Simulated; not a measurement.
Calculated with an electronic-structure code (gas phase, PBE0-D4/def2-TZVP geometries, no zero-point term in ΔE). CBS: MP2 limit from def2 TZ/QZ plus the TZ coupled-cluster correction, frozen cores. This one scheme is used for every species. DFT in def2-TZVPP.

`CC1(F)C=C1[SiH3]` → `CC1(F)C=C1` + `[SiH2]`  (silylene formation by 1,1-elimination)

`CC1(F)C=C1[SiH3]`:

```xyz
13

C    -0.838    0.746   -1.620
C     0.216   -0.102   -0.979
F     1.445    0.183   -1.572
C     0.056   -1.436   -0.438
C     0.264   -0.495    0.450
Si    0.516    0.057    2.190
H    -0.904    0.530   -2.689
H    -0.598    1.805   -1.504
H    -1.810    0.554   -1.164
H    -0.092   -2.487   -0.627
H     0.406   -1.098    3.116
H     1.859    0.676    2.310
H    -0.519    1.068    2.527
```

`CC1(F)C=C1`:

Cartesian coordinates in Å:
```
C -0.699 -1.065 -0.265
C 0.031 0.242 -0.333
F -0.098 0.753 -1.627
C 1.252 0.602 0.386
C 0.167 1.226 0.740
H -0.282 -1.771 -0.986
H -1.755 -0.924 -0.505
H -0.620 -1.493 0.734
H 2.315 0.459 0.499
H -0.312 1.970 1.356
```

`[SiH2]`:

Cartesian coordinates in Å:
```
Si -0.692 0.164 0.032
H 0.337 0.091 -1.092
H 0.355 -0.255 1.060
```

CCSD(T)/CBS gives +259.2 kJ/mol.

(1) Another level gave +277.5 kJ/mol. Which?
A. HF/def2-TZVPP
B. ωB97X-V/def2-TZVPP
C. CCSD(T)/def2-TZVPP
D. r2SCAN/def2-TZVPP

Largest T1 diagnostic among the species: 0.014.

Results:

(1) D. r2SCAN 277.5, HF/def2-TZVPP 241.1, ωB97X-V 268.1, CCSD(T)/def2-TZVPP 253.3 kJ/mol.

In def2-TZVPP, CCSD(T) changes the Hartree–Fock value by +12.2 kJ/mol (the triples alone add +5.1 kJ/mol) and MP2 changes it by +34.1 kJ/mol. The D4 term adds +13.2 kJ/mol with B3LYP and +7.4 kJ/mol with PBE0; it sums over pairs of atoms, weighted by their polarisabilities, and B3LYP, whose exchange is more repulsive, gets the larger term.

B3LYP here is the variant with VWN-RPA as its local correlation; programs differ in this.

CCSD(T)/CBS has its own doubt, a few kJ/mol and more with outer-core shells, so smaller differences from it don't rank the levels.

Wall-clock times of runs on species here (3 to 13 atoms): PBE0-D4/def2-TZVPP single point (3 runs), 0.25 to 4.8 s each on 2 to 4 threads; wB97X-V/def2-TZVPP single point (3 runs), 0.7 to 11 s each on 2 to 4 threads; PBE0-D4/def2-TZVP relaxation (3 runs), 1.3 to 48 s each on 2 to 4 threads; PBE0-D4/def2-TZVP vibrational analysis (2 runs), 0.9 s to 3.4 min each on 2 threads; CCSD(T)/def2-TZVPP single point (3 runs), 0.35 s to 7.9 min each on 2 to 4 threads. They ran on Arm Neoverse V1 or Intel Xeon at 2.6 GHz (where recorded). Some hosts were shared, and the program was a development build.
